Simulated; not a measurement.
P4+, configuration [Ne] 3s1. Method: scalar-relativistic Kohn-Sham, r2SCAN, spin-unpolarised, spherical densities, finite nucleus; meta-GGA in the generalised Kohn-Sham scheme; Fermi nuclear charge, rms radius 3.1889 fm; computed with a radial shooting solver on a logarithmic mesh with Libxc functionals.

Radial electron density D(r) = 4 pi r^2 rho(r):

r (bohr),D(r) (e/bohr)
0.007543,1.284
0.008505,1.583
0.009513,1.919
0.01073,2.349
0.01209,2.863
0.01353,3.426
0.01525,4.131
0.01706,4.889
0.01923,5.816
0.02169,6.862
0.02426,7.941
0.02735,9.193
0.03059,10.43
0.03449,11.79
0.03889,13.14
0.04349,14.33
0.04904,15.46
0.05485,16.30
0.06185,16.89
0.06973,17.11
0.07799,16.92
0.08794,16.32
0.09836,15.43
0.1109,14.24
0.125,12.96
0.1399,11.89
0.1577,11.07
0.1778,10.75
0.1989,10.98
0.2242,11.77
0.2508,12.87
0.2828,14.18
0.3188,15.28
0.3566,15.83
0.4021,15.69
0.4497,14.79
0.5071,13.07
0.5717,10.80
0.6395,8.473
0.721,6.095
0.8064,4.221
0.9093,2.728
1.025,1.779
1.147,1.292
1.293,1.036
1.446,0.9044
1.63,0.7736
1.838,0.6104
2.056,0.4396
2.318,0.2697
2.593,0.1480
2.924,0.06569
3.297,0.02402
3.687,0.007757
4.157,0.001843
4.65,0.0003822

D(r) has 2 maxima, at r = 0.0697, 0.371 bohr, and minima at 0.179 bohr, inside which lie 2.20 electrons.

The calculation behind this took 0.11 s of wall time on one thread (processor not recorded).
